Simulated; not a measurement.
The same path of F2H2OSi + H3P (10 atoms, charge 0, multiplicity 1) was run twice with different band settings. Lost on the way: Si1–H2, P7–H10. Made: Si1–P7, H2–H10.

Method: RKS CAM-B3LYP-D4/def2-SVP.

Relaxed end points:

```xyz
10
Properties=species:S:1:pos:R:3
Si -0.353 0.215 -0.003
H -0.063 0.508 1.399
F 1.009 0.081 -0.849
F -1.141 1.440 -0.681
O -1.232 -1.152 -0.101
H -1.534 -1.487 -0.953
P 2.011 -2.867 1.272
H 0.623 -2.854 0.952
H 2.316 -1.841 0.335
H 1.855 -1.954 2.355
```

```xyz
10
Properties=species:S:1:pos:R:3
Si 0.212 -0.529 -0.490
H 0.512 0.115 2.890
F 0.976 0.450 -1.503
F -0.383 0.379 0.703
O -1.015 -1.169 -1.356
H -1.707 -1.680 -0.924
P 1.697 -1.925 0.423
H 0.688 -2.626 1.146
H 1.652 -2.811 -0.692
H 0.861 -0.113 3.529
```

Common settings: spring 5.0 eV/Å²; optimiser quadratic models (default); start path through a guess of the saddle point; force threshold 0.03 eV/Å; iteration limit 60; end points relaxed.

| run | movable images | climbing image |
| --- | --- | --- |
| 1 | 9 | yes |
| 2 | 2 | no |

(1) What does each run give, and how far can it be trusted?

Answers

(1) Run 1: converged after 39 iterations, highest image 3.092 eV above the first end. The profile has 2 maxima (images 2, 6) with wells between them (image 4): this band takes more than one step, which may be the mechanism or a detour left from its start path. Neighbouring images differ by up to 2.9 eV, so the band resolves the path poorly. A vibrational analysis at the climbing image gives one clearly imaginary mode, 1308i cm⁻¹: a first-order saddle point.
Run 2: converged after 53 iterations, highest image 0.756 eV above the first end. No image climbed, so the highest image needn't sit at the top of the path. A band with more images between the same ends climbed to 3.09 eV, so this one has probably stepped over the top. So few images can step over the top or miss a turn of the path.
The orbitals stay closed-shell, which can raise the energy where a bond breaks towards radicals; this wasn't checked here.

Wall times: CAM-B3LYP-D4/def2-SVP relaxation (2 runs, 10 atoms), 47 to 65 s each; CAM-B3LYP-D4/def2-SVP vibrational analysis, 72 s; CAM-B3LYP-D4/def2-SVP path search (2 runs, 10 atoms), 2.8 to 9.2 min each. They ran on 4 threads of Arm Neoverse V1. Launch command: `dft run input.yaml --threads 4 --pin off --max-ram 5120MiB --backend cpu --events-out ev --progress --plain --runs-dir out`. This isn't a like-for-like benchmark. The hosts were shared, and the program was a development build.
